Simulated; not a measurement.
Exchange energies: the exact (Fock) value of the Kohn-Sham orbitals and density-functional approximations, in hartree. Species: Br24+ [Ne] 3s1; Yb2+ [Xe] 4f14. All-electron calculation, non-relativistic Kohn-Sham, exchange-only LDA, spin-polarised, spherical densities, point nucleus. Program: a radial shooting solver on a logarithmic mesh with Libxc functionals. Every spin shell is full or empty, so the densities are truly spherical. Functionals are evaluated on that one density, not self-consistently.

| functional | Br24+ | Yb2+ |
|---|---|---|
| exact | -57.4111 | -275.417 |
| LDA | -52.848 | -264.96 |
| B88 | -57.311 | -276.36 |
| PBEsol | -55.346 | -270.90 |
| revPBE | -57.220 | -275.46 |
| RPBE | -57.290 | -275.56 |
| PW91 | -57.203 | -276.29 |
| PW86 | -57.492 | -275.25 |
| WC | -56.409 | -274.33 |
| SOGGA | -55.315 | -270.88 |
| G96 | -57.426 | -277.42 |
| EV93 | -57.926 | -274.87 |
| TPSS | -57.402 | -275.06 |
| SCAN | -57.532 | -276.21 |
| Tao-Mo | -57.130 | -273.83 |
| TASK | -55.869 | -270.56 |

Run times: of two timed runs behind this, the shorter needed 0.07 s of wall time and the longer 0.22 s, on one thread (processor not recorded).
